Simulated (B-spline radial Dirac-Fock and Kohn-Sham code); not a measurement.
# The N6-O45O45 Auger spectrum of No¹⁴⁺

System: the No¹⁴⁺ ion, configuration [Xe] 4f14 5d10 5f7 6s2 6p1.

Level of theory: ΔSCF Dirac-Fock with Breit, self-energy and vacuum polarisation, finite nucleus, configuration average; an atomic code on a B-spline grid. The two-hole levels come from diagonalising the Coulomb interaction among the jj configurations; intensities are independent-particle Coulomb rates. Kinetic energies are from the vacuum level. Correlation and solid-state effects are left out. Open outer shells are spectators and are not coupled to the holes.

```csv
kinetic energy (eV),J,leading jj holes (weight),leading LS term (weight)
22.14,0,O4O4 (0.98),¹S0 (0.53)
28.76,2,O4O4 (0.99),³F2 (0.59)
43.44,4,O4O5 (0.99),¹G4 (0.87)
43.99,1,O4O5 (1.00),³P1 (1.00)
45.10,2,O4O5 (0.99),³P2 (0.51)
47.59,3,O4O5 (1.00),³F3 (1.00)
56.91,0,O5O5 (0.98),³P0 (0.53)
62.10,2,O5O5 (1.00),¹D2 (0.49)
64.41,4,O5O5 (0.99),³F4 (0.87)
```

The intensity is shared as follows: 43.44 eV 50.9 %, 28.76 eV 20.8 %, 47.59 eV 9.7 %, 62.10 eV 8.6 %, 64.41 eV 5.7 %, 45.10 eV 2.6 %, 22.14 eV 1.5 %, 56.91 eV 0.3 %, 43.99 eV 0.1 %.

The strongest line, by its leading LS label ¹G4, lies at 43.44 eV. The mean weight of the leading component is 0.99 in jj and 0.71 in LS coupling, so jj labels describe these levels better.

Values without a named source are computed, but for edge energies of neutral atoms, which are taken from tables.
